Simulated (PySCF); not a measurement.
**[Ra(CN)3]− relaxed at several levels**

Computed with PySCF 2.14.0, def2-SVP on the ligands, density fitting, scalar-relativistic core potentials, no spin-orbit coupling, vacuum. Each row is relaxed at its own level from the same template. Distances are means of the shortest metal–ligand contacts, charges and spins Mulliken's; removal energies are rigid, with the ligand's formal charge and no counterpoise, so too large; for an anion taken off a cation in vacuum most of it is the attraction of opposite charges, and multiply charged cations can part far more cheaply with an electron moved from ligand to metal.

```json
{"level": "TPSS", "basis on the metal": "CRENBL with ECP78", "point group": "D3h", "M–CN (Å)": "2.865", "charge on M (e)": "1.08", "HOMO–LUMO gap (eV)": "4.25", "removal of one CN (eV)": "3.33", "strongest infrared band, degenerate modes summed (cm⁻¹)": "–", "unstable modes (below −25 cm⁻¹)": "not given"}
```

Question: What does the calculation give for PBE0, CRENBL with ECP78?

Answer: point group: D3h, M–CN (Å): 2.858, charge on M (e): 1.14, HOMO–LUMO gap (eV): 6.07, removal of one CN (eV): 3.34, strongest infrared band, degenerate modes summed (cm⁻¹): 234, unstable modes (below −25 cm⁻¹): 0.
```xyz
7

Ra    0.0000    0.0000    0.0000
C     2.8577    0.0000    0.0000
N     4.0280    0.0000    0.0000
C    -1.4288    2.4748    0.0000
N    -2.0140    3.4884    0.0000
C    -1.4288   -2.4748    0.0000
N    -2.0140   -3.4884    0.0000
```

One start shape was tried for each, so a minimum needn't be the lowest isomer.

Run times: 7 timed runs behind this (inputs of 7 atoms) took 0.9 to 34 s of wall time each (median 17 s), on 2 threads of AMD EPYC 9R45 (Zen 5) or Arm Neoverse V2. The hosts were shared with other jobs, which can slow a run.
